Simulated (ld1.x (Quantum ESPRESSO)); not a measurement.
LDA (PZ) ultrasoft dataset for calcium (Ca), scalar-relativistic all-electron reference.

ld1.x (Quantum ESPRESSO) 7.5 input, shortened:

```
&input
   title='Ca', zed=20., rel=1, dft='PZ', iswitch=3,
   config='[Ar] 3d0 4s2 4p0'
 /
 &inputp
   pseudotype=3, tm=.true., lloc=-1, rcloc=2.85,
   nlcc=.false.
 /
6
4S  1  0   2.00   0.00  3.15  3.65  0.0
4S  1  0   0.00   0.90  3.15  3.65  0.0
4P  2  1   0.00   0.00  3.10  3.35  0.0
4P  2  1   0.00   1.60  3.10  3.35  0.0
3D  3  2   0.00   0.00  3.00  3.50  0.0
3D  3  2   0.00   1.55  3.00  3.50  0.0
 &test
   configts(1)='3d0 4s2 4p0'
 /
```

(1) Does the generator finish with these settings?

## Answers

(1) No. ld1.x (Quantum ESPRESSO) 7.5 stopped with "run_pseudo: Errors in PS-KS equation": the pseudo-atom solver did not find the valence states with the expected number of nodes, which is the usual sign of a ghost state. Before that it printed "Warning: n=1, l=0 expected 0 nodes, found 1".

The run behind this lasted 0.61 s of wall time on one thread (processor not recorded).
